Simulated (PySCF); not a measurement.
Intended: C3H7Te, charge +1, singlet, geometry from GFN2-xTB (a state made from the parent by changing its charge) (all electrons, no relativity), HF/3-21G (PySCF).

PySCF was given this input:
```python
from pyscf import gto, scf

mol = gto.M(
    atom='''
C    -0.91964151   -4.40339851    0.04224883
C     0.78720726   -2.22487244   -0.44484703
C     3.55272191   -2.72336866   -0.44595303
Te   -0.56835894    1.55838786    0.15614524
H    -0.55986933   -5.16289701    1.92895365
H    -0.52130115   -5.94758857   -1.26855153
H    -2.91397072   -3.90840769   -0.08706975
H     0.19875448   -1.20860473   -2.33835608
H     4.14056045   -3.39719473    1.41585613
H     4.01809180   -4.24237927   -1.76407032
H     4.67067334   -1.05925899   -0.91500722
''',
    basis='3-21g',
    charge=1,
    verbose=4,
)

mf = scf.RHF(mol)
mf.kernel()
mf.analyze()
```

Output, abridged:

```
PySCF version 2.14.0

[INPUT] verbose = 4
[INPUT] num. atoms = 11
[INPUT] num. electrons = 76
[INPUT] charge = 1
[INPUT] spin (= nelec alpha-beta = 2S) = 0
[INPUT] symmetry False subgroup None
[INPUT] Mole.unit = angstrom
[INPUT] Symbol           X                Y                Z      unit          X                Y                Z       unit  Magmom
[...]
nuclear repulsion = 167.631734008575
number of shells = 42
number of NR pGTOs = 147
number of NR cGTOs = 72
basis = 3-21g
ecp = {}

******** <class 'pyscf.scf.hf.RHF'> ********
method = RHF
initial guess = minao
damping factor = 0
level_shift factor = 0
DIIS = <class 'pyscf.scf.diis.CDIIS'>
diis_start_cycle = 1
diis_space = 8
diis_damp = 0
SCF conv_tol = 1e-09
SCF conv_tol_grad = None
SCF max_cycles = 50
direct_scf = True
direct_scf_tol = 1e-13
Set gradient conv threshold to 3.16228e-05
Initial guess from minao.
init E= -6680.0536538316
[...]
cycle= 1 E= -6696.36717921561  delta_E= -16.3  |g|=  1.2  |ddm|= 2.45
[...]
cycle= 2 E= -6685.73959777441  delta_E= 10.6  |g|= 4.09  |ddm|= 5.11
[...]
cycle= 3 E= -6695.17205811115  delta_E= -9.43  |g|= 1.76  |ddm|= 2.94

WARN: HOMO -0.368312725673441 == LUMO -0.367752747973978

cycle= 4 E= -6697.78770072742  delta_E= -2.62  |g|= 0.336  |ddm|= 2.75
[...]
cycle= 5 E= -6697.80837988198  delta_E= -0.0207  |g|= 0.318  |ddm|= 0.349
[...]
cycle= 6 E= -6697.84821910929  delta_E= -0.0398  |g|= 0.17  |ddm|= 0.248
[...]
cycle= 7 E= -6697.87926378713  delta_E= -0.031  |g|= 0.0624  |ddm|= 0.441
[...]
cycle= 8 E= -6697.88422517482  delta_E= -0.00496  |g|= 0.0313  |ddm|= 0.192
[...]
cycle= 9 E= -6697.88561758211  delta_E= -0.00139  |g|= 0.0118  |ddm|= 0.129
[...]
cycle= 10 E= -6697.88593335767  delta_E= -0.000316  |g|= 0.00573  |ddm|= 0.063
[...]
cycle= 11 E= -6697.88608089175  delta_E= -0.000148  |g|= 0.00296  |ddm|= 0.0477
[...]
cycle= 12 E= -6697.88610108266  delta_E= -2.02e-05  |g|= 0.00209  |ddm|= 0.00931
[...]
cycle= 13 E= -6697.88613802248  delta_E= -3.69e-05  |g|= 0.00125  |ddm|= 0.0287
[...]
cycle= 14 E= -6697.88614809194  delta_E= -1.01e-05  |g|= 0.00109  |ddm|= 0.0114
[...]
cycle= 15 E= -6697.88615599861  delta_E= -7.91e-06  |g|= 0.00103  |ddm|= 0.0098
[...]
cycle= 16 E= -6697.88616798295  delta_E= -1.2e-05  |g|= 0.000993  |ddm|= 0.0157
[...]
cycle= 17 E= -6697.88618733546  delta_E= -1.94e-05  |g|= 0.000944  |ddm|= 0.0265
[...]
cycle= 18 E= -6697.88621728435  delta_E= -2.99e-05  |g|= 0.000866  |ddm|= 0.0446
[...]
cycle= 19 E= -6697.88627997032  delta_E= -6.27e-05  |g|= 0.000715  |ddm|= 0.115
[...]
cycle= 20 E= -6697.88630115786  delta_E= -2.12e-05  |g|= 0.000603  |ddm|= 0.0508
[...]
cycle= 21 E= -6697.88632473996  delta_E= -2.36e-05  |g|= 0.000533  |ddm|= 0.0753
[...]
cycle= 22 E= -6697.88634293573  delta_E= -1.82e-05  |g|= 0.000357  |ddm|= 0.119
[...]
cycle= 23 E= -6697.8863429771  delta_E= -4.14e-08  |g|= 0.000273  |ddm|= 0.000382
[...]
cycle= 24 E= -6697.88634378672  delta_E= -8.1e-07  |g|= 0.000107  |ddm|= 0.0227
[...]
cycle= 25 E= -6697.88634382297  delta_E= -3.62e-08  |g|= 0.000252  |ddm|= 0.00852
[...]
cycle= 26 E= -6697.88634385849  delta_E= -3.55e-08  |g|= 9.69e-05  |ddm|= 0.00101
[...]
cycle= 27 E= -6697.88634386519  delta_E= -6.7e-09  |g|= 2.93e-05  |ddm|= 0.00028
[...]
cycle= 28 E= -6697.88634386628  delta_E= -1.09e-09  |g|= 9.18e-06  |ddm|= 0.000664
[...]
cycle= 29 E= -6697.88634386667  delta_E= -3.89e-10  |g|= 5.33e-06  |ddm|= 0.000403
[...]
Extra cycle  E= -6697.88634386672  delta_E= -5e-11  |g|= 4.56e-06  |ddm|= 1.44e-05
converged SCF energy = -6697.88634386672
**** SCF Summaries ****
Total Energy =                       -6697.886343866716743
Nuclear Repulsion Energy =             167.631734008575336
One-electron Energy =                -9545.158258230396314
Two-electron Energy =                 2679.640180355104349
Two-electron Coulomb Energy =         2864.070301146103702
DFT Exchange-Correlation Energy =     -184.430120790999354
HOMO-LUMO gap [eV] =                     4.040845619045538
**** MO energy ****
[...]
 ** Mulliken pop on meta-lowdin orthogonal AOs  **
 ** Mulliken pop  **
 ** Mulliken atomic charges  **
charge of    0C =     -0.02060
charge of    1C =      0.05272
charge of    2C =     -0.02060
charge of    3Te =      0.00767
charge of    4H =      0.15255
charge of    5H =      0.15238
charge of    6H =      0.18088
charge of    7H =      0.00919
charge of    8H =      0.15255
charge of    9H =      0.15238
charge of   10H =      0.18088

WARN: System has nonzero charge 1; the dipole moment is origin-dependent.
Location of origin: [0. 0. 0.]

Dipole moment(X, Y, Z, Debye):  6.47276, -17.50960, -0.95899
```

Q: What went wrong, and how is it mended?

A: Coordinates in bohr were typed where the program reads ångström. The run ends without an error, but with the wrong result: -6697.88634 Eh against -6699.39177 Eh for the correct input (944.7 kcal/mol). Signs: nuclear repulsion 167.63 Eh in place of 316.78 Eh. Mend: convert the coordinates to ångström or declare the unit.
```diff
     atom='''
-C    -0.91964151   -4.40339851    0.04224883
-C     0.78720726   -2.22487244   -0.44484703
-C     3.55272191   -2.72336866   -0.44595303
-Te   -0.56835894    1.55838786    0.15614524
-H    -0.55986933   -5.16289701    1.92895365
-H    -0.52130115   -5.94758857   -1.26855153
-H    -2.91397072   -3.90840769   -0.08706975
-H     0.19875448   -1.20860473   -2.33835608
-H     4.14056045   -3.39719473    1.41585613
-H     4.01809180   -4.24237927   -1.76407032
-H     4.67067334   -1.05925899   -0.91500722
+C    -0.48665333   -2.33017814    0.02235712
+C     0.41657214   -1.17735179   -0.23540291
+C     1.88001947   -1.44114463   -0.23598818
+Te   -0.30076260    0.82466334    0.08262850
+H    -0.29627009   -2.73208744    1.02075831
+H    -0.27586069   -3.14732833   -0.67128856
+H    -1.54200690   -2.06824028   -0.04607533
+H     0.10517634   -0.63956608   -1.23740475
+H     2.19109023   -1.79771803    0.74923880
+H     2.12628261   -2.24497043   -0.93350581
+H     2.47161389   -0.56053572   -0.48420097
 ''',
```
